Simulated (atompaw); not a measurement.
**Building the PAW (atompaw) potential for chromium (Cr) (PBE, scalar-relativistic).**

The input file (atompaw 4.2.0.5):

```
Cr 24
GGA-PBE scalarrelativistic loggrid 1500 logderivrange -2 5 176
4 4 3 0 0 0
4 0 1
4 1 0
3 2 5
0 0 0
c
c
c
v
c
c
v
v
3
3.00 2.45 2.45 2.70
y
1.3
n
y
1.5
n
y
2.2
n
y
0.35
n
custom polynom gramschmidtortho sinc
bessel
3.00
3.00
3.00
3.00
2.10
2.10
2.70
PWSCFOUT
UPFDX 0.0125d0 UPFXMIN -7.d0 UPFZMESH 24.d0
END
```

Command:

```bash
atompaw < Cr.input > Cr.log
```

Resulting log (summary file):

```
Completed calculations for Cr (AE)

 Exchange-correlation type: GGA, Perdew-Burke-Ernzerhof

 Radial integration grid is logarithmic
 r0 =   3.4351539E-04 h =   8.2443693E-03   n =      1500 rmax =   8.0000000E+01

 Scalar relativistic calculation

 AEatom converged in  36 iterations
   nz     =  24.00
   delta  =       1.079125827911E-15

 All Electron Orbital energies:
  n  l      occupancy      energy
  1  0      2.0000000E+00 -4.3224304E+02
  2  0      2.0000000E+00 -4.9034356E+01
  3  0      2.0000000E+00 -5.4382824E+00
  4  0      1.0000000E+00 -2.9453787E-01
  2  1      6.0000000E+00 -4.1210605E+01
  3  1      6.0000000E+00 -3.3400233E+00
  4  1      0.0000000E+00 -7.2658012E-02
  3  2      5.0000000E+00 -2.1412550E-01

 Total energy
   Total                    :    -2101.05591269173374

 ---
 Completed calculations for Cr (SC)

 Exchange-correlation type: GGA, Perdew-Burke-Ernzerhof

 Radial integration grid is logarithmic
 r0 =   3.4351539E-04 h =   8.2443693E-03   n =      1500 rmax =   8.0000000E+01

 Scalar relativistic calculation

 SCatom converged in   4 iterations
   nz     =  24.00
   delta  =       3.291312167499E-17

 Valence Electron Orbital energies:
  n  l      occupancy      energy
   4  0      1.0000000E+00 -2.9453787E-01
   4  1      0.0000000E+00 -7.2658012E-02
   3  2      5.0000000E+00 -2.1412550E-01

 Total energy
   Total                    :    -2101.05591269360502
   Valence                  :     -109.15466420234108

 PAW parameters:
       lmax =            3
         rc =    3.0061424621967801
        irc =         1102
   rc_shape =    2.4664202725826319
    rc_vloc =    2.4664202725826319
    rc_core =    2.7005837523912666
   Vloc: truncated form - Vps(r)=A.sin(qr)/r for r<rc
   Projector type: polynomial pseudization + Gram-Schmidt ortho.
   Sinc^2 compensation charge shape zeroed at   2.4664E+00

 Number of basis functions     7
 No.   n  nodes  l      Energy         Cp coeff         Occ
  1    4    3    0   -0.2945379E+00  0.1000000E+01  0.1000000E+01
  2  999    4    0    0.1300000E+01  0.2794375E-01  0.0000000E+00
  3    4    2    1   -0.7265801E-01  0.1000000E+01  0.0000000E+00
  4  999    3    1    0.1500000E+01  0.3147062E-01  0.0000000E+00
  5    3    0    2   -0.2141255E+00  0.1000000E+01  0.5000000E+01
  6  999    1    2    0.2200000E+01 -0.6752070E+00  0.0000000E+00
  7  999    0    3    0.3500000E+00  0.1000000E+01  0.0000000E+00

 Eigenvalues of overlap operator (in the basis of projectors):
    1        2.86809927E-03
    2        1.14320170E-02
    3        1.35963763E+00
    4        1.41779775E+00
    5        1.08467446E+01
    6        1.83659982E+01
    7        4.57023686E+01

 Orbital leakage outside PAW augmentation regions
   orb  is_core?  %out_of_sphere
   1 0    T          -0.00
   2 0    T           0.00
   3 0    T           0.01
   4 0    F          56.80
   2 1    T           0.00
   3 1    T           0.06
   4 1    F          85.08
   3 2    F           8.25

 Summary of PAW energies
   Total valence energy     :   -109.15466546551178
   Smooth energy            :      9.89768479159131
   One center               :   -119.05235025710309
   Smooth kinetic           :      8.42076251006807
   Vloc energy              :      1.43886689720784
   Smooth exch-corr         :     -2.09769150593520
   One-center xc            :    -95.12120652857274
```

The run took about 4.9 s on one core of a shared server CPU.
